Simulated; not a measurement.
The numbers below are computed, except where a source is named.
All-electron atom: Be3+ in 1s1.

Level of theory: scalar-relativistic Kohn-Sham, r2SCAN, spin-polarised, spherical densities, finite nucleus; open shells are filled with parallel spins first; meta-GGA in the generalised Kohn-Sham scheme; Fermi nuclear charge, rms radius 2.519 fm (a radial shooting solver on a logarithmic mesh with Libxc functionals).

Energy parts (Ry):
total: -16.00381
kinetic: 16.01073
electron-nucleus: -32.01387
Hartree: 2.49681
exchange-correlation: -2.49749

Orbitals (lengths in bohr, moments of r in powers of bohr):
orbital  occ.  eigenvalue (Ry)    <r^4>  <1/r>
1s up       1        -14.35178  0.09002  4.002

The highest occupied level is 1s up at -195.27 eV. Spin moment in Bohr magnetons: 1. The spin density at the nucleus is 20.64 e/bohr^3 (1s 20.64). For comparison, the ionisation energy in NIST's Atomic Spectra Database is 217.72 eV (theoretical). In exact Kohn-Sham theory the highest level is minus the ionisation energy, but local and semilocal functionals leave it too shallow, through self-interaction and a potential that decays too fast; potentials with the right tail come closer. The electron density at the nucleus is 20.64 e/bohr^3 (large components only). Summed over all electrons, <r^2> = 0.1889 bohr^2, which gives a Langevin (diamagnetic) susceptibility term of -0.15 x 10^-6 cm^3/mol. The density falls to 0.001 e/bohr^3 at r = 1.25 bohr.

Cost: the calculation behind this took 0.02 s on one thread (processor not recorded).
